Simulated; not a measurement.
Q: Name a neutral molecule of Al, C, I, O and H with size of the dipole moment (ωB97M-V/def2-TZVPP) between 0.95 and 1.25 D and HOMO energy (PBE0/def2-TZVPP) between -7.80 and -7.50 eV (PBE0-D4/def2-TZVP geometry).

A: `CC[O][AlH][I]` (1.08 D, -7.78 eV). Other molecules can fit too; these were computed, each in one conformer that needn't be the lowest.

Wall-clock time of a run on this molecule: PBE0-D4/def2-TZVP relaxation, 98 s. It ran on 4 threads of Arm Neoverse V1. Shared host; development build.
